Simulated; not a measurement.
`BC(F)[SiH2][SiH3]` + `C=C1CC1F` → `C=C1CC1[SiH3]` + `BC(F)[SiH2]F`  (formal exchange of groups at the Si–Si bond)

Program: an electronic-structure code. Geometries: PBE0-D4/def2-TZVP. ΔE: electronic, gas phase. CCSD(T)/CBS adds triple-zeta CCSD(T) − MP2 to the extrapolated MP2 energy (def2 sets, frozen cores). Functionals use def2-TZVPP. Each species was taken in one conformer, which may not be the lowest.

| level | ΔE (eV) |
| --- | --- |
| r2SCAN-D4 | -2.20 |
| CCSD/CBS(def2) | -2.43 |

(1) What does CCSD(T)/CBS give? (Estimate.)

Largest T1 diagnostic among the species: 0.014.

## Answers

(1) Computed: -2.38 eV. The listed levels differ from it by 0.18, -0.05 eV.

From PBE to PBE0 (25 % exact exchange), in def2-TZVPP and without D4, ΔE moves by −0.13 eV.

CCSD(T)/CBS has its own doubt, a few kJ/mol and more with outer-core shells, so smaller differences from it don't rank the levels.

Wall times of runs on species here: PBE0-D4/def2-TZVP vibrational analysis (3 runs), 58 s to 4.7 min each. They ran on 2 to 4 threads of Intel Xeon Platinum 8259CL or Intel Xeon Platinum 8488C (where recorded). Some shared hosts; development build.
